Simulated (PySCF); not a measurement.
Job file and geometry (Å, from GFN2-xTB) of an NMR shielding run on `InChI=1S/C6H12SeSi/c1-4-5-8-7-6(2)3/h6H,8H2,1-3H3`, PySCF, GIAO PBE0/pcSseg-1 NMR shielding, non-relativistic, gas phase; density fitting, a coarse starting grid and PySCF grid level 2 are the driver's defaults:

```
$ OMP_NUM_THREADS=1 python probes_run.py task.json out

{"job": {"kind": "nmr", "xc": "PBE0", "basis": "pcSseg-1"}, "charge": 0, "multiplicity": 1}
C      3.748992     1.103626     0.710209
C      2.783016     0.056181     0.475408
C      1.992700    -0.835419     0.286451
Si     0.758847    -2.149699    -0.094895
Se    -0.873805    -1.271452    -1.443625
C     -1.523300     0.178431    -0.214464
C     -2.097167     1.307676    -1.049797
C     -2.541970    -0.385024     0.758370
H      4.203104     0.981754     1.693617
H      4.529501     1.058295    -0.049217
H      3.264906     2.078881     0.660455
H      1.351361    -3.221808    -0.886371
H      0.153721    -2.611022     1.158392
H     -0.627802     0.517663     0.316152
H     -1.344412     1.704906    -1.727956
H     -2.939943     0.952415    -1.640679
H     -2.442086     2.112340    -0.401631
H     -2.878601     0.396610     1.438624
H     -2.116514    -1.194825     1.348069
H     -3.405697    -0.768851     0.217991
```

Q: Write the output of this run.

A: 
```
coarse grid: 74488 points
cycle   1  E = -2925.8226975566  dE = -3.705e-01  |g| = 7.910e-01  |ddm| = 4.277e+00
cycle   2  E = -2925.8216522148  dE =  1.045e-03  |g| = 5.902e-01  |ddm| = 1.111e+00
cycle   3  E = -2925.8817581345  dE = -6.011e-02  |g| = 1.996e-01  |ddm| = 6.812e-01
cycle   4  E = -2925.8895065322  dE = -7.748e-03  |g| = 9.795e-02  |ddm| = 2.168e-01
cycle   5  E = -2925.8918443157  dE = -2.338e-03  |g| = 1.958e-02  |ddm| = 8.452e-02
cycle   6  E = -2925.8919394368  dE = -9.512e-05  |g| = 6.303e-03  |ddm| = 2.362e-02
cycle   7  E = -2925.8919493988  dE = -9.962e-06  |g| = 1.102e-03  |ddm| = 6.232e-03
final grid: 156712 points
cycle   8  E = -2925.8919242529  dE =  4.474e-08  |g| = 1.349e-03  |ddm| = 4.218e-03
cycle   9  E = -2925.8919237321  dE =  5.208e-07  |g| = 1.956e-03  |ddm| = 2.711e-03
cycle  10  E = -2925.8919246287  dE = -8.966e-07  |g| = 3.755e-04  |ddm| = 1.723e-03
cycle  11  E = -2925.8919246640  dE = -3.532e-08  |g| = 6.430e-05  |ddm| = 3.166e-04
cycle  12  E = -2925.8919246651  dE = -1.032e-09  |g| = 1.238e-05  |ddm| = 6.436e-05
cycle  13  E = -2925.8919246651  dE = -4.047e-11  |g| = 2.528e-06  |ddm| = 1.410e-05
converged SCF energy = -2925.8919246651

GIAO shielding tensors (ppm)
atom      isotropic    diamagn.    paramagn.     s11        s22        s33       span
  0 C      180.822     251.099     -70.276    172.098    172.729    197.640     25.542
  1 C       72.078     274.701    -202.624    -26.541    -15.784    258.558    285.099
  2 C      104.180     259.858    -155.678     12.421     29.471    270.647    258.226
  3 Si     408.145     881.341    -473.196    363.676    412.440    448.319     84.643
  4 Se    1772.388    3004.028   -1231.640   1309.354   1660.889   2346.920   1037.566
  5 C      144.677     247.657    -102.979    120.778    144.337    168.917     48.138
  6 C      158.911     247.738     -88.828    137.860    152.864    186.008     48.148
  7 C      157.840     248.558     -90.718    136.224    153.231    184.064     47.840
  8 H       29.568      25.805       3.763     24.483     27.621     36.599     12.115
  9 H       29.559      25.538       4.020     24.489     27.685     36.502     12.012
 10 H       29.593      32.542      -2.949     24.179     28.731     35.869     11.689
 11 H       26.739      28.254      -1.515     22.214     24.804     33.198     10.983
 12 H       26.502      29.872      -3.370     21.947     25.447     32.113     10.166
 13 H       28.410      36.338      -7.928     22.872     28.794     33.565     10.693
 14 H       29.962      31.663      -1.701     24.864     28.575     36.446     11.581
 15 H       30.345      31.162      -0.817     26.394     28.625     36.017      9.623
 16 H       30.286      30.624      -0.338     25.743     26.971     38.143     12.400
 17 H       30.370      30.832      -0.462     25.750     26.953     38.407     12.656
 18 H       29.890      31.760      -1.870     24.420     29.634     35.615     11.195
 19 H       30.297      31.177      -0.880     26.629     28.524     35.738      9.109
```

Relativistic effects, spin–orbit coupling among them, are left out; they matter for Se and for the light atoms bonded to it.

Size and cost of the density-fitted run: 227 basis functions, 97 s wall time on 1 thread of an Arm Neoverse N1, shared host; peak memory 0.96 GiB.
